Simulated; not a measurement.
At6+, configuration [Xe] 4f14 5d10 6s1.

Method: scalar-relativistic Kohn-Sham, LDA (Slater exchange, VWN5 correlation), spin-polarised, spherical densities, finite nucleus; open shells are filled with parallel spins first (spin-orbit coupling, left out, can overturn this in heavy ions); Fermi nuclear charge, rms radius 5.5391 fm; computed with a radial shooting solver on a logarithmic mesh with Libxc functionals.

Energy parts (eV):
total: -621508.64
kinetic: 709342.58
electron-nucleus: -1551515.28
Hartree: 231465.50
exchange-correlation: -10801.44

Orbitals (lengths in bohr, moments of r in powers of bohr; <r^-3> diverges for s and p1/2; r(max) is where P^2 peaks; r(90%) holds 90 % of the orbital's charge):
orbital  occ.  eigenvalue (eV)  <r^-3>  r(90%)    r(max)   <1/r>
1s up       1        -95855.41       -  0.0281  0.009311   107.1
1s down     1        -95855.35       -  0.0281  0.009311   107.1
2s up       1        -17439.12       -   0.100   0.05437   25.19
2s down     1        -17439.09       -   0.100   0.05437   25.19
2p up       3        -14855.68   34150  0.0961   0.04556   21.85
2p down     3        -14855.66   34150  0.0961   0.04556   21.85
3s up       1        -4308.396       -   0.244    0.1534   9.329
3s down     1        -4308.364       -   0.244    0.1534   9.329
3p up       3        -3575.096    8029   0.252    0.1542   8.369
3p down     3        -3575.064    8029   0.252    0.1542   8.369
3d up       5        -2858.284   952.3   0.237    0.1257   7.832
3d down     5        -2858.254   952.3   0.237    0.1257   7.832
4s up       1        -1067.944       -   0.521    0.3436   4.040
4s down     1        -1067.895       -   0.521    0.3436   4.040
4p up       3        -827.5827    2019   0.562    0.3637   3.612
4p down     3        -827.5288    2019   0.562    0.3637   3.612
4d up       5        -559.3104   213.9   0.604    0.3685   3.255
4d down     5        -559.2508   213.9   0.604    0.3685   3.255
4f up       7        -265.5997   45.07   0.657    0.3270   2.885
4f down     7        -265.5368   45.08   0.657    0.3270   2.885
5s up       1        -256.6150       -    1.12    0.7349   1.749
5s down     1        -256.4872       -    1.12    0.7349   1.749
5p up       3        -186.7284   416.2    1.28    0.8179   1.507
5p down     3        -186.5432   417.0    1.27    0.8178   1.509
5d up       5        -108.6571   32.44    1.61    0.9602   1.195
5d down     5        -108.2531   32.72    1.60    0.9587   1.200
6s up       1         -82.5098       -    2.43     1.619  0.7524
6s down     0         -81.3718       -    2.43     1.614  0.7544
6p up       0         -64.6409   81.31    2.82     1.883  0.6419
6p down     0         -63.4795   80.85    2.84     1.881  0.6403
5f up       0         -45.3691   2.289    2.80     1.544  0.6822
5f down     0         -44.4016   2.337    2.82     1.525  0.6853
6d up       0         -44.0178   6.677    3.61     2.408  0.5086
6d down     0         -43.1625   6.381    3.66     2.426  0.5004
7s up       0         -39.9219       -    4.44     3.179  0.4094
7s down     0         -39.5048       -    4.48     3.202  0.4046

The highest occupied level is 6s up at -82.510 eV. Spin moment in Bohr magnetons: 1.

The calculation behind this needed 19 s (wall time) on one thread (processor not recorded).
